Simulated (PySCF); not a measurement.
Someone meant to run PySCF with WB97X/def2-TZVP on phosphorus atom (P), quartet.

Here is a job for PySCF.
```python
from pyscf import gto, scf, dft

mol = gto.Mole()
mol.atom = '''
    P     0.000000    0.000000    0.000000
'''
mol.basis = 'def2-tzvp'
mol.charge = 0
mol.spin = 3
mol.verbose = 5
mol.build()

mf = dft.RKS(mol)
mf.xc = 'wb97x'
mf.kernel()
mf.analyze()
```

What the program printed (banner, timings and long lists left out):

```
PySCF version 2.14.0

[INPUT] verbose = 5
[INPUT] max_memory = 4000
[INPUT] num. atoms = 1
[INPUT] num. electrons = 15
[INPUT] charge = 0
[INPUT] spin (= nelec alpha-beta = 2S) = 3
[INPUT] symmetry False subgroup None
[INPUT] Mole.unit = angstrom
[INPUT] Symbol           X                Y                Z      unit          X                Y                Z       unit  Magmom
[...]
[INPUT] ---------------- BASIS SET ----------------
[INPUT] l, kappa, [nprim/nctr], expnt,             c_1 c_2 ...
[INPUT] P
[...]
                                7863.2660552      0.0042678595308
                                1789.5227333      0.021931529186
                                506.27300165      0.085667168373
                                164.60698546      0.24840686605
                                58.391918722      0.46336753971
                                21.643663201      0.35350558156
[...]
                                30.550439817      0.095650470295
                                5.4537087661      -0.29454270186
[...]
                                1.2726688867      0.66109396473
[...]
                                111.58882756      0.020250297999
                                35.445936418      0.091580716787
                                12.990776875      0.25749454014
                                5.0486221658      0.42862899758
[...]
                                0.648                1
[...]
nuclear repulsion = 0
number of shells = 13
number of NR pGTOs = 63
number of NR cGTOs = 37
basis = def2-tzvp
ecp = {}

******** <class 'pyscf.dft.roks.ROKS'> ********
method = ROKS
initial guess = minao
damping factor = 0
level_shift factor = 0
DIIS = <class 'pyscf.scf.diis.CDIIS'>
diis_start_cycle = 1
diis_space = 8
diis_damp = 0
SCF conv_tol = 1e-09
SCF conv_tol_grad = None
SCF max_cycles = 50
direct_scf = True
direct_scf_tol = 1e-13
num. doubly occ = 6  num. singly occ = 3
XC library pyscf.dft.libxc version 7.1.2
    S. Lehtola, C. Steigemann, M. J. T. Oliveira, and M. A. L. Marques,  SoftwareX 7, 1–5 (2018)
XC functionals = wb97x
    J.-D. Chai and M. Head-Gordon,  J. Chem. Phys. 128, 084106 (2008)
radial grids:
    Treutler-Ahlrichs [JCP 102, 346 (1995); DOI:10.1063/1.469408] (M4) radial grids

becke partition: Becke, JCP 88, 2547 (1988); DOI:10.1063/1.454033
pruning grids: <function nwchem_prune>
grids dens level: 3
symmetrized grids: False
atomic radii adjust function: <function treutler_atomic_radii_adjust>
small_rho_cutoff = 0
[...]
converged SCF energy = -341.252545891668
Total Energy =                        -341.252545891668433
[...]
0 P 3dz^2       -0.00000   0.00000  -0.00000   0.00000  -0.00000
0 P 3dxz         0.00000   0.00000  -0.00000  -0.00000   0.00000
0 P 3dx2-y2     -0.00000  -0.00000   0.00000  -0.00000   0.00000
0 P 4dxy        -0.00000  -0.00000   0.00000   0.00000  -0.00000
0 P 4dyz         0.00000  -0.00000   0.00000   0.00000  -0.00000
0 P 4dz^2        0.00000  -0.00000   0.00000  -0.00000  -0.00000
0 P 4dxz        -0.00000  -0.00000   0.00000   0.00000  -0.00000
0 P 4dx2-y2      0.00000   0.00000   0.00000  -0.00000   0.00000
0 P 4f-3        -0.00000   0.00000   0.00000  -0.00000   0.00000
0 P 4f-2         0.00000  -0.00000   0.00000   0.00000  -0.00000
0 P 4f-1        -0.00000   0.00000   0.00000  -0.00000   0.00000
0 P 4f+0         0.00000  -0.00000   0.00000  -0.00000   0.00000
0 P 4f+1         0.00000  -0.00000  -0.00000   0.00000   0.00000
0 P 4f+2         0.00000   0.00000   0.00000   0.00000  -0.00000
0 P 4f+3        -0.00000  -0.00000   0.00000  -0.00000  -0.00000
               #36       #37
0 P 1s           0.00000   0.00240
0 P 2s           0.00000   0.00643
0 P 3s           0.00000  -0.00140
0 P 4s          -0.00000  -0.15750
0 P 5s           0.00000   0.98749
0 P 2px         -0.00014   0.00000
0 P 2py          0.00214  -0.00000
0 P 2pz         -0.00045  -0.00000
0 P 3px         -0.00031  -0.00000
0 P 3py          0.00456  -0.00000
0 P 3pz         -0.00095  -0.00000
0 P 4px          0.01470  -0.00000
0 P 4py         -0.21903   0.00000
0 P 4pz          0.04578   0.00000
0 P 5px         -0.03428   0.00000
0 P 5py          0.51063  -0.00000
0 P 5pz         -0.10673  -0.00000
0 P 6px         -0.05393   0.00000
0 P 6py          0.80330  -0.00000
0 P 6pz         -0.16790  -0.00000
0 P 3dxy         0.00000  -0.00000
0 P 3dyz        -0.00000  -0.00000
0 P 3dz^2       -0.00000   0.00000
0 P 3dxz         0.00000   0.00000
0 P 3dx2-y2     -0.00000  -0.00000
0 P 4dxy        -0.00000  -0.00000
0 P 4dyz        -0.00000   0.00000
0 P 4dz^2       -0.00000   0.00000
0 P 4dxz        -0.00000  -0.00000
0 P 4dx2-y2     -0.00000   0.00000
0 P 4f-3         0.00000  -0.00000
0 P 4f-2        -0.00000  -0.00000
0 P 4f-1         0.00000   0.00000
0 P 4f+0         0.00000  -0.00000
0 P 4f+1         0.00000   0.00000
0 P 4f+2        -0.00000   0.00000
0 P 4f+3        -0.00000   0.00000
 ** Mulliken pop on meta-lowdin orthogonal AOs  **
 ** Mulliken pop  **
[...]
 ** Mulliken atomic charges  **
charge of    0P =     -0.00000
Dipole moment(X, Y, Z, Debye): -0.00000, -0.00000, -0.00000
```

Task: Why isn't this the intended calculation, and what should change?

Result: A restricted method was typed for an open shell. The run ends without an error, but with the result of another method (restricted open-shell): -341.25255 Eh against -341.25312 Eh for the correct input (0.359 kcal/mol). Mend: use the unrestricted one.
```diff
-mf = dft.RKS(mol)
+mf = dft.UKS(mol)
 mf.xc = 'wb97x'
```
